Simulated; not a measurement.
Reactions of CH9NO2Si2, SMILES `CO[SiH2]N[SiH2]O`.

Program: an electronic-structure code. Geometries: PBE0-D4/def2-TZVP. ΔE: electronic, gas phase. CBS: MP2 limit from def2 TZ/QZ plus the TZ coupled-cluster correction, frozen cores. This one scheme is used for every species. Functionals use def2-TZVPP. B3LYP here is the variant with VWN-RPA as its local correlation; programs differ in this. No spin–orbit coupling; open shells (•) take unrestricted orbitals. def2 core potentials past Kr. For Te outer-core shells are correlated without core-valence functions, which leaves a few kJ/mol of doubt a bond. Each species was taken in one conformer, which may not be the lowest.

```tsv
reaction	CCSD(T)/CBS(def2) (kJ/mol)
`CO[SiH2]N[SiH2]O` → `CO[SiH2]N` + `O[SiH]`	259
`CO[SiH2]N[SiH2]O` + `Cl[SiH2]Cl` → `O[SiH2][SiH](Cl)Cl` + `CO[SiH2]N`	81
`CO[SiH2]N[SiH2]O` → `[NH][SiH2]O`• + `CO[SiH2]`•	512
`CO[SiH2]N[SiH2]O` + `C[SiH](N)O` → `C[SiH](O)N[SiH2]O` + `CO[SiH2]N`	?
`CO[SiH2]N[SiH2]O` + H₂Te → `O[SiH2][TeH]` + `CO[SiH2]N`	9
`CO[SiH2]N[SiH2]O` + `[NH2][AlH2]` → `O[SiH2][NH][AlH2]` + `CO[SiH2]N`	?
`CO[SiH2]N[SiH2]O` + `OC=S` → `O[SiH2]OC=S` + `CO[SiH2]N`	-29
`CO[SiH2]N[SiH2]O` → `CO[SiH2][NH]`• + `O[SiH2]`•	515
`CO[SiH2]N[SiH2]O` + `SS` → `O[SiH2]SS` + `CO[SiH2]N`	?
`CO[SiH2]N[SiH2]O` + `[AlH3]` → `O[SiH2]N[SiH2][AlH2]` + CH₃OH	114
```

(1) Fill in the missing values. (Best estimate.)

Largest T1 diagnostic: 0.018, for `OC=S`.

Results:

(1) The calculation gave: `CO[SiH2]N[SiH2]O` + `C[SiH](N)O` → `C[SiH](O)N[SiH2]O` + `CO[SiH2]N`: -5.8 kJ/mol; `CO[SiH2]N[SiH2]O` + `[NH2][AlH2]` → `O[SiH2][NH][AlH2]` + `CO[SiH2]N`: +2.2 kJ/mol; `CO[SiH2]N[SiH2]O` + `SS` → `O[SiH2]SS` + `CO[SiH2]N`: +4.4 kJ/mol.

Wall-clock times of runs on species here (3 to 15 atoms): PBE0-D4/def2-TZVPP single point (22 runs), 0.25 to 5 s each on 2 to 4 threads, plus one NVIDIA H100 GPU for 2 of the runs; PBE0-D4/def2-TZVP vibrational analysis (18 runs), 1.5 s to 2.5 min each on 2 to 4 threads. They ran on various AMD EPYC, Arm Neoverse and Intel Xeon processors (where recorded). Some hosts and some GPUs were shared, so the times are rough. The program was a development build.
